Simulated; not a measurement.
Harmonic frequencies (cm⁻¹) at PBE0-D4/def2-TZVP from the program: 36, 90, 114, 398, 510, 563, 569, 628, 650, 827, 867, 877, 925, 930, 955, 2154, 2158, 2181, 2219, 2222, 2246.

(1) Which molecule is it?
A. `O[Si](O)(O)S`
B. `[SiH3][S][GeH3]`
C. `S[SiH2][GeH3]`
D. `[SiH3][GeH2][SH]`

## Answers

(1) B.

Wall-clock times of runs on species here: PBE0-D4/def2-TZVP vibrational analysis (4 runs), 2.2 to 4.4 min each. They ran on 2 to 4 threads of Arm Neoverse N1 or Intel Xeon Platinum 8259CL (where recorded). Some shared hosts; development build.
